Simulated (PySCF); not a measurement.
Al2(mu-Br)2(H)4 (Al2Br2H4), SMILES [AlH2][Br].[AlH2][Br] (of the two monomers; the molecule is their bridged dimer), neutral, multiplicity 1. Atoms are numbered in the order given.

```xyz
8

Al     1.7252     0.0000     0.0143
Al    -1.7252     0.0000     0.0143
Br     0.0000     1.7953    -0.0066
H      2.4367     0.0000    -1.3873
H      2.4012     0.0000     1.4333
Br     0.0000    -1.7953    -0.0066
H     -2.4367     0.0000    -1.3873
H     -2.4012     0.0000     1.4333
```
Charge 0, spin multiplicity 1.

Geometry optimised at B3LYP-D3(BJ)/def2-SVP. The isomer is the one that the SMILES or the coordinates give; other isomers of the formula were not compared.

The numbers are results of PBE0/pcSseg-1 in PySCF, not measurements.

GIAO shieldings, no solvent; atoms alike by connectivity are averaged. δ = σ(ref) − σ: ¹H against TMS (σ = 31.56 ppm), references at their B3LYP-D3(BJ)/def2-TZVP geometries, non-relativistic (without spin–orbit terms, shifts of atoms bonded to Cl or Br come out too high).

| nucleus | atoms | count | δ (ppm) |
|---|---|---|---|
| ¹H | H4, H5, H7, H8 | 4 | 5.26 |
